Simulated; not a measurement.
Results of a calculation; reference values are marked as such.
Q: At I, configuration [Hg] 6p5. Level of theory: Dirac Kohn-Sham, PBEsol, spin-unpolarised, spherical densities, finite nucleus; open shells fill j = l - 1/2 first; Fermi nuclear charge, rms radius 5.5391 fm (a radial shooting solver on a logarithmic mesh with Libxc functionals). Some entries of the table are withheld. Estimate them.

| orbital | occ. | eigenvalue (eV) | r(max) (bohr) |
|---|---|---|---|
| 1s1/2 | 2 | -95638.87 | 0.009304 |
| 2s1/2 | 2 | -17323.47 | 0.05458 |
| 2p1/2 | 2 | (1) | 0.03965 |
| 2p3/2 | 4 | (2) | 0.04771 |
| 3s1/2 | 2 | -4225.592 | 0.1536 |
| 3p1/2 | 2 | -3927.266 | 0.1428 |
| 3p3/2 | 4 | -3341.603 | 0.1590 |
| 3d3/2 | 4 | -2851.999 | 0.1231 |
| 3d5/2 | 6 | -2728.786 | 0.1275 |
| 4s1/2 | 2 | -994.3054 | 0.3441 |
| 4p1/2 | 2 | (3) | 0.3409 |
| 4p3/2 | 4 | (4) | 0.3734 |
| 4d3/2 | 4 | -502.9381 | 0.3632 |
| 4d5/2 | 6 | -475.6396 | 0.3729 |
| 4f5/2 | 6 | (5) | 0.3253 |
| 4f7/2 | 8 | (6) | 0.3297 |
| 5s1/2 | 2 | -185.2585 | 0.7371 |
| 5p1/2 | 2 | -138.2521 | 0.7673 |
| 5p3/2 | 4 | -108.3583 | 0.8420 |
| 5d3/2 | 4 | -41.4286 | 0.9503 |
| 5d5/2 | 6 | -37.5102 | 0.9785 |
| 6s1/2 | 2 | -19.0890 | 1.717 |
| 6p1/2 | 2 | -8.7520 | 1.983 |
| 6p3/2 | 3 | -5.7915 | 2.264 |

A: 
(1) 2p1/2 eigenvalue (eV): -16670.00
(2) 2p3/2 eigenvalue (eV): -14071.68
(3) 4p1/2 eigenvalue (eV): -863.0383
(4) 4p3/2 eigenvalue (eV): -716.6845
(5) 4f5/2 eigenvalue (eV): -197.0039
(6) 4f7/2 eigenvalue (eV): -190.5088

The calculation behind this took 0.18 s on one thread (processor not recorded).
